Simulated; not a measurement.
Steps of a relaxation of C$_{3}$H$_{6}$BN with RKS PBE0-D4/def2-TZVP.

```sh
$ dft run in.yaml --threads 2 --pin off --events-out ev --progress --plain --max-ram 4352MiB
```

```yaml
crystal:
  periodic: [false, false, false]
  atoms:
    - {symbol: C, position_ang: [-1.199387, 1.922177, -0.837955]}
    - {symbol: N, position_ang: [-0.696363, 0.700698, -0.358358]}
    - {symbol: C, position_ang: [-0.253002, -0.319048, 0.047066]}
    - {symbol: B, position_ang: [0.312383, -1.628417, 0.566692]}
    - {symbol: C, position_ang: [1.744749, -1.644743, 0.859674]}
    - {symbol: H, position_ang: [-0.715264, 2.196465, -1.799309]}
    - {symbol: H, position_ang: [-1.015678, 2.736762, -0.105628]}
    - {symbol: H, position_ang: [-2.292812, 1.842632, -1.006473]}
    - {symbol: H, position_ang: [-0.488882, -2.541792, 0.688047]}
    - {symbol: H, position_ang: [2.412977, -0.776499, 0.725410]}
    - {symbol: H, position_ang: [2.256578, -2.545334, 1.241434]}
basis:
  gaussian: {orbitals: def2-TZVP}
hamiltonian: {xc: pbe0, dispersion: d4}
relax: {f_tol: 0.005, max_steps: 150}
```

Positions (Å) and forces (eV/Å) along the path, 10 of 10 steps:

```xyz
11
step=1 energy=-5368.5024 eV
C    -1.199    1.922   -0.838   -0.223    0.525   -0.207
N    -0.696    0.701   -0.358    0.899   -2.070    0.823
C    -0.253   -0.319    0.047   -0.833    2.153   -0.835
B     0.312   -1.628    0.567    0.405   -0.402    0.204
C     1.745   -1.645    0.860   -0.218    0.078   -0.067
H    -0.715    2.196   -1.799   -0.213   -0.212    0.514
H    -1.016    2.737   -0.106   -0.062   -0.483   -0.341
H    -2.293    1.843   -1.006    0.572   -0.023    0.109
H    -0.489   -2.542    0.688    0.294    0.398   -0.063
H     2.413   -0.776    0.725   -0.350   -0.441    0.066
H     2.257   -2.545    1.241   -0.271    0.479   -0.203
11
step=2 energy=-5368.5775 eV
C    -1.185    1.906   -0.830   -0.094    0.234   -0.092
N    -0.685    0.686   -0.352    0.031   -0.044    0.021
C    -0.254   -0.315    0.045   -0.029    0.083   -0.033
B     0.305   -1.624    0.563    0.152   -0.196    0.094
C     1.722   -1.623    0.849   -0.082    0.018   -0.026
H    -0.700    2.170   -1.779   -0.065   -0.068    0.162
H    -0.998    2.705   -0.101   -0.018   -0.153   -0.106
H    -2.265    1.824   -0.995    0.176   -0.009    0.034
H    -0.489   -2.523    0.683    0.083    0.120   -0.020
H     2.372   -0.757    0.710   -0.095   -0.118    0.019
H     2.241   -2.506    1.226   -0.060    0.133   -0.052
11
step=3 energy=-5368.5817 eV
C    -1.181    1.905   -0.829   -0.016    0.050   -0.019
N    -0.684    0.683   -0.350    0.022   -0.028    0.014
C    -0.255   -0.317    0.046   -0.025    0.014   -0.009
B     0.303   -1.629    0.565    0.010   -0.048    0.009
C     1.716   -1.618    0.844   -0.014    0.010    0.013
H    -0.695    2.164   -1.772    0.009   -0.005   -0.007
H    -0.992    2.696   -0.101    0.005    0.002    0.011
H    -2.256    1.823   -0.994   -0.009   -0.007    0.001
H    -0.486   -2.523    0.684   -0.003    0.008   -0.003
H     2.355   -0.750    0.706    0.005    0.008   -0.009
H     2.241   -2.491    1.221    0.016   -0.005   -0.001
11
step=4 energy=-5368.5814 eV rejected
C    -1.175    1.908   -0.829    0.047   -0.148    0.055
N    -0.687    0.676   -0.348   -0.081    0.219   -0.083
C    -0.266   -0.328    0.049    0.018   -0.087    0.036
B     0.295   -1.641    0.570    0.042    0.016   -0.029
C     1.712   -1.611    0.837   -0.083    0.006    0.040
H    -0.682    2.161   -1.769    0.000   -0.003    0.011
H    -0.982    2.694   -0.096    0.003   -0.009   -0.006
H    -2.250    1.830   -0.997    0.013    0.003    0.001
H    -0.489   -2.540    0.689    0.012    0.013    0.004
H     2.335   -0.733    0.698    0.011    0.006   -0.019
H     2.252   -2.474    1.218    0.018   -0.016   -0.009
11
step=5 energy=-5368.5817 eV
C    -1.178    1.906   -0.829    0.010   -0.031    0.010
N    -0.686    0.680   -0.350   -0.004    0.026   -0.008
C    -0.260   -0.322    0.046   -0.008   -0.009    0.000
B     0.300   -1.635    0.565    0.000    0.012    0.027
C     1.712   -1.612    0.850    0.005   -0.023   -0.070
H    -0.689    2.162   -1.770    0.003    0.003   -0.003
H    -0.987    2.695   -0.098    0.002    0.003    0.002
H    -2.253    1.825   -0.995   -0.003    0.003   -0.001
H    -0.488   -2.530    0.685   -0.002   -0.005   -0.003
H     2.347   -0.743    0.698   -0.005    0.013    0.021
H     2.247   -2.484    1.218    0.001    0.008    0.025
11
step=6 energy=-5368.5821 eV
C    -1.173    1.904   -0.827    0.008    0.013    0.004
N    -0.689    0.676   -0.348   -0.023   -0.019   -0.006
C    -0.270   -0.329    0.048    0.007    0.009   -0.005
B     0.295   -1.640    0.567   -0.002   -0.011    0.003
C     1.709   -1.608    0.841    0.006    0.008   -0.001
H    -0.680    2.158   -1.768    0.005    0.004    0.003
H    -0.978    2.689   -0.094   -0.001    0.015   -0.007
H    -2.249    1.834   -0.997    0.008   -0.017    0.009
H    -0.486   -2.540    0.689   -0.003   -0.002    0.002
H     2.334   -0.731    0.693   -0.001    0.001    0.001
H     2.252   -2.471    1.218   -0.003   -0.001   -0.002
11
step=7 energy=-5368.5822 eV
C    -1.172    1.904   -0.827    0.003   -0.010    0.002
N    -0.690    0.675   -0.348   -0.009    0.004   -0.003
C    -0.271   -0.331    0.048    0.005    0.001    0.001
B     0.294   -1.642    0.567   -0.003    0.000   -0.001
C     1.708   -1.607    0.840    0.001    0.004    0.004
H    -0.678    2.158   -1.767    0.000    0.001    0.000
H    -0.977    2.691   -0.095    0.000    0.002    0.001
H    -2.247    1.832   -0.996    0.003    0.001    0.000
H    -0.487   -2.542    0.690    0.001   -0.001    0.000
H     2.330   -0.728    0.693    0.000   -0.002   -0.002
H     2.254   -2.468    1.216   -0.001    0.000   -0.001
11
step=8 energy=-5368.5822 eV
C    -1.171    1.904   -0.827   -0.002   -0.011    0.002
N    -0.693    0.673   -0.348    0.001    0.004    0.000
C    -0.272   -0.332    0.048    0.002    0.003    0.000
B     0.294   -1.642    0.567   -0.006   -0.003    0.000
C     1.708   -1.606    0.839    0.002    0.002    0.003
H    -0.676    2.156   -1.766    0.002    0.003   -0.003
H    -0.975    2.690   -0.094    0.001    0.004    0.001
H    -2.246    1.835   -0.997   -0.001    0.002   -0.001
H    -0.486   -2.542    0.690    0.002   -0.003    0.000
H     2.330   -0.726    0.693   -0.001   -0.001   -0.002
H     2.254   -2.467    1.216    0.000    0.001    0.000
11
step=9 energy=-5368.5822 eV
C    -1.171    1.904   -0.826    0.001    0.000    0.000
N    -0.693    0.673   -0.347    0.004   -0.008    0.004
C    -0.273   -0.332    0.048   -0.005    0.006   -0.007
B     0.293   -1.643    0.567    0.001    0.001    0.001
C     1.707   -1.605    0.839    0.000    0.000    0.000
H    -0.674    2.156   -1.765    0.000    0.000    0.001
H    -0.975    2.689   -0.094    0.000    0.000   -0.001
H    -2.246    1.835   -0.998    0.000    0.000    0.000
H    -0.486   -2.545    0.691   -0.001    0.001    0.001
H     2.328   -0.725    0.690   -0.001    0.001    0.002
H     2.254   -2.465    1.217    0.000   -0.001   -0.002
11
step=10 energy=-5368.5822 eV
C    -1.170    1.904   -0.826    0.000    0.000    0.000
N    -0.693    0.673   -0.347    0.000   -0.001    0.001
C    -0.274   -0.333    0.048    0.000    0.001   -0.001
B     0.293   -1.643    0.568    0.000    0.000    0.000
C     1.707   -1.605    0.839    0.000    0.000    0.000
H    -0.673    2.157   -1.765    0.000    0.000    0.000
H    -0.975    2.689   -0.093    0.000    0.000    0.000
H    -2.245    1.835   -0.998    0.000    0.000    0.000
H    -0.486   -2.545    0.692    0.000    0.000    0.000
H     2.328   -0.725    0.690    0.000    0.000    0.000
H     2.255   -2.465    1.215    0.000    0.000    0.000
```

Run time 46 s (2 threads of an Arm Neoverse V1 on a shared host); peak host memory 0.42 GiB.
